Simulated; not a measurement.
Q: The rutherfordium ion Rf8+, 96 electrons, occupied as [Rn] 5f10 (the NIST ground configuration). Calculated with a radial shooting solver on a logarithmic mesh with Libxc functionals: Dirac Kohn-Sham, Slater X-alpha with alpha = 0.667, spin-unpolarised, spherical densities, finite nucleus; open shells fill j = l - 1/2 first; Fermi nuclear charge, rms radius 5.95 fm (estimated from 0.836 A^(1/3) + 0.57 fm).

Spin-orbit splittings of the eigenvalues, e(l+1/2) - e(l-1/2), with zeta = 2 splitting/(2l+1) and mean radii in bohr:

| shell | occ. | splitting (eV) | zeta (eV) | <r> j=l-1/2 | <r> j=l+1/2 |
|---|---|---|---|---|---|
| 2p | 6 | 7183 | 4789 | 0.03663 | 0.04864 |
| 3p | 6 | 1707 | 1138 | 0.1130 | 0.1345 |
| 3d | 10 | 317.3 | 126.9 | 0.1151 | 0.1211 |
| 4p | 6 | 472.0 | 314.6 | 0.2576 | 0.2979 |
| 4d | 10 | 81.70 | 32.68 | 0.2904 | 0.3017 |
| 4f | 14 | ? | ? | 0.2825 | 0.2878 |
| 5p | 6 | 128.4 | 85.61 | 0.5369 | 0.6185 |
| 5d | 10 | 19.11 | 7.642 | 0.6647 | 0.6905 |
| 5f | 10 | 3.558 | 1.017 | 0.8424 | 0.8597 |
| 6p | 6 | 27.02 | 18.02 | 1.160 | 1.342 |

Estimate the 4f splitting.

A: 23.24 eV (zeta = 6.640 eV).

Time and hardware: the calculation behind this took 0.25 s of wall time on one thread (processor not recorded).
